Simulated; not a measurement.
All-electron atom: At3+ in [Xe] 4f14 5d10 6s1.5 6p2 7p0.5 (fractional occupations, a model configuration).

Calculated with a radial shooting solver on a logarithmic mesh with Libxc functionals: Dirac Kohn-Sham, PBE, spin-unpolarised, spherical densities, finite nucleus; open shells fill j = l - 1/2 first; Fermi nuclear charge, rms radius 5.5391 fm.

Energy parts (eV):
part                       energy
total                  -623603.75
kinetic                 735207.94
electron-nucleus      -1583156.79
Hartree                 235625.15
exchange-correlation    -11280.05

Orbitals (lengths in bohr, moments of r in powers of bohr):
1s1/2: occ. 2; eigenvalue (eV) -95704.19; <r^2> 0.0003254
2s1/2: occ. 2; eigenvalue (eV) -17361.94; <r^2> 0.004856
2p1/2: occ. 2; eigenvalue (eV) -16706.65; <r^2> 0.003395
2p3/2: occ. 4; eigenvalue (eV) -14106.93; <r^2> 0.004571
3s1/2: occ. 2; eigenvalue (eV) -4260.212; <r^2> 0.03142
3p1/2: occ. 2; eigenvalue (eV) -3961.309; <r^2> 0.02844
3p3/2: occ. 4; eigenvalue (eV) -3375.268; <r^2> 0.03470
3d3/2: occ. 4; eigenvalue (eV) -2885.375; <r^2> 0.02633
3d5/2: occ. 6; eigenvalue (eV) -2762.124; <r^2> 0.02801
4s1/2: occ. 2; eigenvalue (eV) -1028.166; <r^2> 0.1490
4p1/2: occ. 2; eigenvalue (eV) -896.6111; <r^2> 0.1503
4p3/2: occ. 4; eigenvalue (eV) -750.2567; <r^2> 0.1802
4d3/2: occ. 4; eigenvalue (eV) -536.2223; <r^2> 0.1847
4d5/2: occ. 6; eigenvalue (eV) -508.9240; <r^2> 0.1947
4f5/2: occ. 6; eigenvalue (eV) -230.0429; <r^2> 0.2043
4f7/2: occ. 8; eigenvalue (eV) -223.5466; <r^2> 0.2101
5s1/2: occ. 2; eigenvalue (eV) -218.1249; <r^2> 0.6974
5p1/2: occ. 2; eigenvalue (eV) -171.0587; <r^2> 0.7832
5p3/2: occ. 4; eigenvalue (eV) -141.2102; <r^2> 0.9507
5d3/2: occ. 4; eigenvalue (eV) -73.9837; <r^2> 1.366
5d5/2: occ. 6; eigenvalue (eV) -70.0116; <r^2> 1.454
6s1/2: occ. 1.5; eigenvalue (eV) -48.9357; <r^2> 3.765
6p1/2: occ. 2; eigenvalue (eV) -36.9973; <r^2> 4.859
6p3/2: occ. 0; eigenvalue (eV) -32.6425; <r^2> 5.890
6d3/2: occ. 0; eigenvalue (eV) -18.8050; <r^2> 11.35
7s1/2: occ. 0; eigenvalue (eV) -18.6353; <r^2> 17.25
6d5/2: occ. 0; eigenvalue (eV) -18.3790; <r^2> 11.90
7p1/2: occ. 0.5; eigenvalue (eV) -15.2275; <r^2> 22.40
7p3/2: occ. 0; eigenvalue (eV) -14.1449; <r^2> 25.60

The highest occupied level is 7p1/2 at -15.228 eV. The configuration is held as typed, so some empty levels lie below it. The density falls to 0.001 e/bohr^3 at r = 4.11 bohr.

Run on one thread of a shared host, so times are rough (Arm Neoverse V2): 0.18 s of CPU time, 0.18 s wall, 15 iterations on 2297 mesh points.
